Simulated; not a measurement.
Geometry (Å), basis cc-pVTZ:
```xyz
4

C      0.00000     0.00000     0.00000
H      1.07877     0.00818     0.01706
H     -0.54599     0.92977    -0.03910
H     -0.53279    -0.93795     0.02204
```

Output of a run of the program:

```
Functional definition: PBE
integrals: 0.02 GiB planned
394 factors; integrals over basis functions are off by at most 1.5e-3 eV
mean field: 0.14 GiB planned
mean field evaluation 1: about -1078.5496 eV, gradient 2.9e1 eV
mean field evaluation 2: about -1078.5467 eV, gradient 2.9e1 eV
mean field evaluation 4: about -1082.6569 eV, gradient 1.9e0 eV
mean field evaluation 8: about -1082.6755 eV, gradient 2.1e-2 eV
mean field evaluation 16: about -1082.6755 eV, gradient 2.0e-6 eV
mean field -1082.67549906 eV, -39.7875907267 hartree, gradient 2.0e-6 eV, S^2 0.753720; 0 other end points of the search recorded, 0 dependent functions left out
1 core orbitals not correlated
reference -1076.76354388 eV, -39.5703303811 hartree; 4, 3 occupied and 67, 68 virtual orbitals, 394 factors
Total energy: -1084.92638282 eV, -39.8703091790 hartree
```

**Question.** Write an input that produces this run.

**Answer.** Several could match; the one computed here: 
Input:
```yaml
crystal:
  periodic: [false, false, false]
  atoms:
    - {symbol: C, position_ang: [-0.00000000, -0.00000000, 0.00000000]}
    - {symbol: H, position_ang: [1.07877132, 0.00818296, 0.01706258]}
    - {symbol: H, position_ang: [-0.54598586, 0.92977198, -0.03910430]}
    - {symbol: H, position_ang: [-0.53278545, -0.93795494, 0.02204172]}
basis:
  gaussian:
    orbitals: cc-pVTZ
hamiltonian:
  xc: pbe
magnetization: {spin_polarized: true, initial_magnetization: 1}
correlation: {method: rpa, electrons: outside_noble_gas}
```
